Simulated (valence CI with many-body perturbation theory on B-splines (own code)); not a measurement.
## Level structure of Fr LXXX

Computed by configuration interaction combined with many-body perturbation theory (CI+MBPT): six valence electrons over a frozen Dirac-Fock core [He], radial functions for each j: 9 s, 9 p, 8 d, 6 f, 3 g, 1 h, with the one-electron correlation potential Σ1 (screened to all orders), the two-electron term Σ2, the three-electron term Σ3, Breit, model QED; selected single and double excitations, second order for the rest, scaled by the run's own slope (own B-spline code, finite nucleus).

The last digits are not significant, and no measured levels were compared; by estimate large intervals hold to a few tenths of a per cent, small ones and those within an open d or f shell to about a per cent. Among the levels kept, up to 1900 cm⁻¹ of a level comes from second order outside the variational space, and about a tenth of that is noise between levels of different J, which matters for small intervals.

Levels 1 to 45 of 50, with energies above the lowest level, (2s^2 2p1/2^2 2p3/2^2) J=2. "Leading %" is the weight of the configuration and term that name the level; weights of strongly mixed levels are sums over their largest components and can fall short, and the name can then belong to a minority configuration. In the jj column 3d3/2^4 stands for four electrons in 3d with j = 3/2.

```csv
No.,Configuration,Term,J,E (eV),Leading %,g,Second component,Leading jj
1,2s²2p⁴,³P,2,0,67,1.288,33 % 2s²2p⁴ ¹D,2s^2 2p1/2^2 2p3/2^2 (100 %)
2,2s²2p⁴,¹S,0,78,66,,34 % 2s²2p⁴ ³P,2s^2 2p1/2^2 2p3/2^2 (100 %)
3,2s²2p⁴,³P,1,3002,100,1.457,,2s^2 2p1/2 2p3/2^3 (100 %)
4,2s²2p⁴,¹D,2,3020,67,1.107,33 % 2s²2p⁴ ³P,2s^2 2p1/2 2p3/2^3 (100 %)
5,2s2p⁵,³P°,2,3531,100,1.446,,2s 2p1/2^2 2p3/2^3 (100 %)
6,2s2p⁵,¹P°,1,3638,64,1.133,36 % 2s2p⁵ ³P°,2s 2p1/2^2 2p3/2^3 (100 %)
7,2s²2p⁴,³P,0,6064,66,,34 % 2s²2p⁴ ¹S,2s^2 2p3/2^4 (100 %)
8,2s2p⁵,³P°,0,6551,100,,,2s 2p1/2 2p3/2^4 (100 %)
9,2s2p⁵,³P°,1,6593,64,1.252,36 % 2s2p⁵ ¹P°,2s 2p1/2 2p3/2^4 (100 %)
10,2p⁶,¹S,0,7215,100,,,2p1/2^2 2p3/2^4 (100 %)
11,2s²2p³3s,³P°,2,11940,49,1.463,23 % 2s²2p³3s ⁵S°,2s^2 2p1/2^2 2p3/2 3s (100 %)
12,2s²2p³3s,¹P°,1,11952,33,1.119,28 % 2s²2p³3s ³D°,2s^2 2p1/2^2 2p3/2 3s (100 %)
13,2s²2p³3p,³P,1,12100,33,1.450,19 % 2s²2p³3p ⁵P,2s^2 2p1/2^2 2p3/2 3p1/2 (100 %)
14,2s²2p³3p,³D,2,12101,26,1.130,20 % 2s²2p³3p ³F,2s^2 2p1/2^2 2p3/2 3p1/2 (100 %)
15,2s²2p³3p,³D,3,12963,51,1.303,23 % 2s²2p³3p ⁵P,2s^2 2p1/2^2 2p3/2 3p3/2 (100 %)
16,2s²2p³3p,³P,1,12964,34,1.309,27 % 2s²2p³3p ¹P,2s^2 2p1/2^2 2p3/2 3p3/2 (100 %)
17,2s²2p³3p,³P,2,13000,46,1.299,17 % 2s²2p³3p ¹D,2s^2 2p1/2^2 2p3/2 3p3/2 (100 %)
18,2s²2p³3p,³P,0,13034,68,,32 % 2s²2p³3p ¹S,2s^2 2p1/2^2 2p3/2 3p3/2 (100 %)
19,2s²2p³3d,³D°,2,13111,33,1.022,19 % 2s²2p³3d ³F°,2s^2 2p1/2^2 2p3/2 3d3/2 (100 %)
20,2s²2p³3d,³F°,3,13120,27,1.045,22 % 2s²2p³3d ³G°,2s^2 2p1/2^2 2p3/2 3d3/2 (100 %)
21,2s²2p³3d,³D°,1,13125,36,1.049,27 % 2s²2p³3d ³P°,2s^2 2p1/2^2 2p3/2 3d3/2 (100 %)
22,2s²2p³3d,³P°,0,13133,66,,23 % 2s²2p³3d ⁵D°,2s^2 2p1/2^2 2p3/2 3d3/2 (100 %)
23,2s²2p³3d,³F°,4,13316,52,1.223,23 % 2s²2p³3d ⁵D°,2s^2 2p1/2^2 2p3/2 3d5/2 (100 %)
24,2s²2p³3d,³D°,2,13331,34,1.203,22 % 2s²2p³3d ¹D°,2s^2 2p1/2^2 2p3/2 3d5/2 (100 %)
25,2s²2p³3d,³D°,3,13349,49,1.201,15 % 2s²2p³3d ¹F°,2s^2 2p1/2^2 2p3/2 3d5/2 (100 %)
26,2s²2p³3d,³D°,1,13366,31,1.086,30 % 2s²2p³3d ¹P°,2s^2 2p1/2^2 2p3/2 3d5/2 (100 %)
27,2s²2p³3s,⁵S°,2,14928,55,1.565,35 % 2s²2p³3s ³D°,2s^2 2p1/2 2p3/2^2 3s (100 %)
28,2s²2p³3s,³S°,1,14943,56,1.283,44 % 2s²2p³3s ³D°,2s^2 2p1/2 2p3/2^2 3s (100 %)
29,2s²2p³3s,³D°,3,14952,100,1.283,,2s^2 2p1/2 2p3/2^2 3s (100 %)
30,2s²2p³3s,¹D°,2,14963,67,1.002,32 % 2s²2p³3s ³D°,2s^2 2p1/2 2p3/2^2 3s (100 %)
31,2s²2p³3s,³P°,0,15024,100,,,2s^2 2p1/2 2p3/2^2 3s (100 %)
32,2s²2p³3s,³P°,1,15027,67,1.283,33 % 2s²2p³3s ¹P°,2s^2 2p1/2 2p3/2^2 3s (100 %)
33,2s²2p³3p,⁵P,1,15083,46,1.620,22 % 2s²2p³3p ³D,2s^2 2p1/2 2p3/2^2 3p1/2 (100 %)
34,2s²2p³3p,³F,2,15090,34,1.178,20 % 2s²2p³3p ⁵P,2s^2 2p1/2 2p3/2^2 3p1/2 (100 %)
35,2s²2p³3p,³F,3,15106,44,1.062,33 % 2s²2p³3p ¹F,2s^2 2p1/2 2p3/2^2 3p1/2 (100 %)
36,2s²2p³3p,³P,2,15162,49,1.281,22 % 2s²2p³3p ¹D,2s^2 2p1/2 2p3/2^2 3p1/2 (100 %)
37,2s²2p³3p,³D,1,15175,74,0.615,22 % 2s²2p³3p ¹P,2s^2 2p1/2 2p3/2^2 3p1/2 (100 %)
38,2s²2p³3p,³P,0,15240,65,,34 % 2s²2p³3p ¹S,2s^2 2p1/2 2p3/2^2 3p1/2 (100 %)
39,2s2p⁴3s,⁵P,3,15385,68,1.512,31 % 2s2p⁴3s ³D,2s 2p1/2^2 2p3/2^2 3s (100 %)
40,2s2p⁴3s,³P,2,15424,58,1.347,18 % 2s2p⁴3s ³D,2s 2p1/2^2 2p3/2^2 3s (100 %)
41,2s2p⁴3s,³S,1,15525,65,1.962,20 % 2s2p⁴3s ⁵P,2s 2p1/2^2 2p3/2^2 3s (100 %)
42,2s2p⁴3s,¹P,1,15534,35,0.951,34 % 2s2p⁴3s ³D,2s 2p1/2^2 2p3/2^2 3s (100 %)
43,2s2p⁴3s,³P,2,15543,58,1.341,19 % 2s2p⁴3s ¹D,2s 2p1/2^2 2p3/2^2 3s (100 %)
44,2s2p⁴3p,³D°,3,15553,41,1.291,23 % 2s2p⁴3p ⁵D°,2s 2p1/2^2 2p3/2^2 3p1/2 (100 %)
45,2s2p⁴3p,⁵P°,2,15554,29,1.554,18 % 2s2p⁴3p ⁵S°,2s 2p1/2^2 2p3/2^2 3p1/2 (100 %)
```

The ionisation energy to 2s²2p³ ²P°3/2 of the next ion comes out as 23172 eV (NIST: 23170 ± 140 eV (theoretical)). All 50 levels together are meant to be complete up to 15769 eV.

Run time: the run behind this needed 4.7 min of wall time on one thread of Intel Xeon at 2.3 GHz. The host was shared, so the time is rough.
